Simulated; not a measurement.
Values are calculated unless marked as measured or tabulated.
Yb, 70 electrons, occupied as [Kr] 4d10 4f14 5p6 6s2 6p2 (not the ground configuration). Level of theory: scalar-relativistic Kohn-Sham, r2SCAN, spin-unpolarised, spherical densities, finite nucleus; meta-GGA in the generalised Kohn-Sham scheme; Fermi nuclear charge, rms radius 5.3108 fm (a radial shooting solver on a logarithmic mesh with Libxc functionals).

Local quantities along the radius. ELF = 1/(1 + alpha^2) is the electron localisation function; alpha = (tau - tau_W)/tau_unif compares the Pauli kinetic energy density with that of the uniform gas; r v_xc is r times the local exchange-correlation potential (hartree bohr, multiplicative part alone). tau is taken from the large components.

r (bohr)     ELF    alpha   r v_xc
0.0007172  0.999  0.02309  -0.1151
0.0009797  0.999  0.02362  -0.1321
0.001338   0.999  0.02488  -0.1561
0.001829   0.999  0.02722  -0.1884
0.002518   0.999  0.03138  -0.2315
0.00344    0.999  0.03834  -0.2841
0.0047     0.997  0.05066  -0.3476
0.006421   0.995  0.07403  -0.4209
0.008772   0.985   0.1229  -0.5026
0.01198    0.947   0.2369  -0.5924
0.01637    0.786   0.5216  -0.6528
0.02255    0.444    1.118  -0.5715
0.0308     0.338    1.401  -0.7037
0.04208    0.560   0.8865  -0.8857
0.05749    0.741   0.5913   -1.056
0.07853    0.605   0.8088   -1.077
0.1073     0.342    1.387  -0.9926
0.1466     0.576   0.8580   -1.361
0.2019     0.719   0.6252   -1.468
0.2758     0.315    1.474   -1.161
0.3767     0.454    1.097   -1.467
0.5147     0.717   0.6289   -1.736
0.7031     0.508   0.9840   -1.470
0.9606     0.301    1.523   -1.235
1.312      0.412    1.194   -1.219
1.807      0.230    1.832  -0.8520
2.469      0.121    2.695  -0.8162
3.373      0.664   0.7110  -0.9450
4.608      0.672   0.6983  -0.9195
6.295      0.286    1.580  -0.4427
8.6        0.029    5.838  -0.2538
11.75      0.001    33.96  -0.1061

On this mesh the ELF has minima near r = 0.031, 0.11, 0.32, 0.96, 2.1 bohr, which separate the shells, and maxima near 0.057 (0.74), 0.20 (0.72), 0.51 (0.72), 1.3 (0.41), 3.9 (0.74).

Cost: the run behind this took 0.18 s of wall time on one thread (processor not recorded).
